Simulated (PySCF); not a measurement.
Compound: C5H7NO (charge +1 and doublet state).
Numbering: `[H]/[N:1]=[CH:2]/[C@@H:3]1[CH+:4][CH:5][CH2:6][O:7]1` (hydrogens: H8 on N1; H9 on C2; H10 on C3; H11 on C4; H12 on C5; H13, H14 on C6)

Structure used (GFN2-xTB), in Å, numbered top down from 1:
```
atom  x, y, z in Å
N1     2.4687   -0.7006    0.4533
C2     1.7679    0.1531   -0.0760
C3     0.3432    0.4504    0.4993
C4    -0.4557   -0.7908    0.6668
C5    -1.5745   -0.6753   -0.0650
C6    -1.5764    0.6474   -0.7265
O7    -0.3971    1.2891   -0.3172
H8     3.4012   -0.9898    0.1952
H9     1.9862    0.8018   -0.9277
H10    0.5841    0.9645    1.4464
H11   -0.1191   -1.6197    1.2597
H12   -2.3713   -1.3876   -0.1682
H13   -2.4414    1.2664   -0.4351
H14   -1.6166    0.5907   -1.8270
```

The hyperfine couplings belong to this conformer and change with its torsions.

Theory: PySCF 2.14.0, UKS B3LYP, pcH-1 on C H N O, non-relativistic, mean-field spin-orbit, GIAO. One conformer (not necessarily the lowest) at the GFN2-xTB geometry, without solvent, vibrations or thermal averaging. A GFN2-xTB geometry isn't a minimum of the functional, and hyperfine couplings can be far from their values at a DFT geometry, by a factor of two or more for some ions and for spin on atoms past the first row. The SCF solution wasn't tested for stability.

**Question.** Give the principal g shifts and their parts.

**Answer.** 
```
                    Δg (ppm)     1     2     3
relativistic mass correction  -202  -202  -202
            gauge correction    24    15    31
   orbital Zeeman/spin–orbit   153  1481  3841
                       total   -25  1295  3670
```

So g = 2.00229, 2.00361, 2.00599 and g_iso = 2.00397; the tensor is rhombic: the two nearest values differ by 36 % of g3 − g1. Axes: g2 points within 5° of the C5–C6 bond.

**Question.** Average each term over the three axes. Which is largest in size?

**Answer.** The orbital-Zeeman/spin–orbit term 1825, the mass correction -202 and the gauge correction 23 ppm, for a total of 1647 ppm. The orbital-Zeeman/spin–orbit term is the largest in size. The mass correction is the same along every axis, so the anisotropy comes from the other two: their spans along these axes are 15 (gauge) and 3688 ppm (orbital Zeeman/spin–orbit).

**Question.** At 33.919 GHz, how far is the centre of the isotropic spectrum from where a free electron (g = 2.002319) resonates?

**Answer.** B = hν/(g μB) with μB/h = 13.99624 MHz/mT gives 1210.31 mT for the free electron and 1209.32 mT at g_iso, 0.99 mT lower.

**Question.** In a frozen sample, at which fields do the three g values resonate at 9.5, 34, 94 and 263 GHz (hyperfine left aside), and which band first spreads them over more than twice a line width of 1.0 mT?

**Answer.** 
```csv
band,GHz,B(g3) mT,B(g2) mT,B(g1) mT,spread mT
X,9.5,338.36,338.76,338.99,0.62
Q,34.0,1210.98,1212.42,1213.22,2.23
W,94.0,3348.02,3351.99,3354.20,6.18
J,263.0,9367.32,9378.43,9384.61,17.29
```

The spread grows in proportion to the frequency. Q band is the first where it exceeds 2.0 mT.

The largest Mulliken spin populations are on N1 (+0.26), O7 (+0.18), C5 (+0.15) and C4 (+0.12).

The HOMO–LUMO gaps are 6.30 eV among the α and 2.09 eV among the β orbitals.

Hardware: one thread, Arm Neoverse V2 (aarch64), on a shared host. Cost: 43 s (with the writing of density and orbital grids), 0.98 GiB resident at most.

The SMILES draws the unpaired electron on C5; the largest computed Mulliken spin population is on N1 (0.26 against 0.15).
